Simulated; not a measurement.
Q: Name a neutral molecule of C, F, O, Si and H with LUMO energy (PBE0/def2-TZVPP) between 0.25 and 0.55 eV and HOMO energy (PBE0/def2-TZVPP) between -9.65 and -9.35 eV (PBE0-D4/def2-TZVP geometry).

A: `OC(F)(F)[SiH3]` (0.37 eV, -9.38 eV); `OC(F)O[SiH2]F` (0.34 eV, -9.50 eV). Other molecules can fit too; these were computed, each in one conformer that needn't be the lowest.

Wall-clock times of runs on species here: PBE0-D4/def2-TZVP relaxation (2 runs), 21 to 35 s each. They ran on 4 threads of Arm Neoverse V1 or Intel Xeon Platinum 8488C. Shared hosts; development build.
